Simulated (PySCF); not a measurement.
Species: TcEt(CO)5, C7H5O5Tc (singlet state).
Geometry (PBE0-D3(BJ)/def2-SVP, Å), atoms numbered from 1 in this order:
```
atom  x, y, z in Å
Tc1   -0.2649    0.1204   -0.9293
C2    -0.2451    0.1885    1.3561
C3     0.9345   -0.4584    2.0648
H4    -1.1785   -0.2831    1.7014
H5    -0.3174    1.2449    1.6575
H6     0.8249   -0.3900    3.1621
H7     1.0396   -1.5291    1.8256
H8     1.8937    0.0222    1.8152
C9    -0.3147    0.0413   -2.8871
O10   -0.3445   -0.0111   -4.0300
C11    1.7041    0.3387   -0.8593
O12    2.8344    0.4699   -0.7979
C13   -2.2270   -0.0725   -0.7292
O14   -3.3495   -0.1816   -0.5680
C15   -0.4618    2.0880   -0.8242
O16   -0.5737    3.2157   -0.7053
C17   -0.0625   -1.8345   -0.6820
O18    0.0520   -2.9524   -0.4926
```

Method: PySCF, PBE0-D3(BJ)/def2-SVP geometry optimisation, gas phase, def2 core potentials past Kr.

Which atoms are bound to Tc1, and at what distances?

6 atoms: C9 1.960 Å, C15 1.980 Å, C17 1.981 Å, C13 1.982 Å, C11 1.982 Å, C2 2.287 Å. The nearest atom not counted as bound is H4, at 2.81 Å (others tie with it).

List the angles at Tc1.

| angle | degrees | distance of the outer atoms (Å) |
| --- | --- | --- |
| C2–Tc1–C9 | 178.9 | 4.25 |
| C11–Tc1–C13 | 172.1 | 3.95 |
| C15–Tc1–C17 | 169.8 | 3.95 |
| C9–Tc1–C15 | 95.2 | 2.91 |
| C9–Tc1–C17 | 95.0 | 2.91 |
| C9–Tc1–C13 | 94.1 | 2.89 |
| C9–Tc1–C11 | 93.7 | 2.88 |
| C11–Tc1–C17 | 90.2 | 2.81 |
| C13–Tc1–C15 | 89.6 | 2.79 |
| C13–Tc1–C17 | 89.6 | 2.79 |
| C11–Tc1–C15 | 89.3 | 2.78 |
| C2–Tc1–C11 | 87.3 | 2.95 |
| C2–Tc1–C15 | 85.3 | 2.90 |
| C2–Tc1–C13 | 84.9 | 2.89 |
| C2–Tc1–C17 | 84.5 | 2.88 |

What is the shape at Tc1?

Distorted octahedral: the three widest angles are 178.9°, 172.1° and 169.8°, the others run from 84.5° to 95.2°. The Tc–C distances aren't all alike: 1.960 to 2.287 Å.

What are the other bond lengths?

C2–C3 1.521 Å; C9–O10 1.145 Å; C11–O12 and 3 like bonds 1.139 Å. (A selection.)

Give some angles away from the centre.

Tc1–C2–C3 117.4°, Tc1–C9–O10 179.7°, Tc1–C11–O12 178.9°, Tc1–C13–O14 177.7°.

What are the rotational constants (commonest isotopes, rigid rotor)?

A = 650.1, B = 594.8, C = 570.0 MHz: an asymmetric top.

Point group: C1 (no symmetry element, even within 0.4 Å). Charge 0, singlet. PBE0-D3(BJ)/def2-SVP frequencies: not computed here.

On an Arm Neoverse N1 with one thread, shared host with 64 logical CPUs at a one-minute load of 54, this took 14 min and 1.4 GiB of memory at its peak. This is the geometry optimisation.
